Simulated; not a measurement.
By single points with CAM-B3LYP-D3(BJ)/def2-SVP this is an excited spin state. This state lies 0.53 eV above the broken-symmetry singlet at the restricted geometry.

Z-matrix (Å, degrees):
```
C
C 1 1.4258
C 2 1.4391 1 119.78
C 3 1.4288 2 120.92 1 -0.01
C 4 1.4238 3 118.65 2 -179.98
H 5 1.0975 4 119.85 3 179.98
C 5 1.3986 6 118.74 4 180.00
C 7 1.3980 5 120.43 6 -180.00
H 7 1.1005 8 119.96 5 179.99
H 8 1.1008 7 120.66 9 0.00
C 8 1.4199 10 118.86 7 180.00
C 11 1.4159 8 121.40 10 0.00
H 12 1.1013 11 118.88 8 0.01
C 12 1.4159 13 118.88 11 179.99
C 14 1.4199 12 121.40 13 0.00
C 15 1.3980 14 120.49 12 -179.99
C 16 1.3986 15 120.43 14 0.00
H 17 1.0975 16 118.74 15 180.00
H 16 1.1005 15 119.96 14 179.99
H 15 1.1008 16 120.66 19 -0.01
C 17 1.4238 18 119.85 16 -180.00
C 21 1.4288 17 118.65 18 -179.99
C 1 1.4391 2 119.78 3 179.99
C 23 1.4288 1 120.92 2 -0.01
C 24 1.4238 23 118.65 1 -179.99
H 25 1.0975 24 119.85 23 180.00
C 25 1.3986 26 118.74 18 -179.98
C 27 1.3980 25 120.43 26 180.00
H 27 1.1005 28 119.96 25 179.99
H 28 1.1008 27 120.66 29 -0.01
C 28 1.4199 30 118.85 27 180.00
C 31 1.4159 28 121.40 30 0.00
H 32 1.1013 31 118.88 28 0.01
C 32 1.4159 33 118.88 31 180.00
C 34 1.4199 32 121.40 33 0.00
C 35 1.3980 34 120.49 32 -179.99
C 36 1.3986 35 120.43 34 0.00
H 37 1.0975 36 118.74 35 -180.00
H 36 1.1005 35 119.96 34 -180.00
H 35 1.1008 36 120.66 39 0.00
C 37 1.4238 38 119.85 6 0.03
C 41 1.4288 37 118.65 38 180.00
```
Charge 0, spin multiplicity 3.

Estimate the total energy, highest occupied spin orbital and dipole moment that CAM-B3LYP-D3(BJ)/def2-SVP // PBE-D3(BJ)/def2-SVP returns for this input.


The total energy is -1074.1541 Ha, the highest occupied spin orbital is -5.15 eV and the dipole moment comes out as 0.00 D.
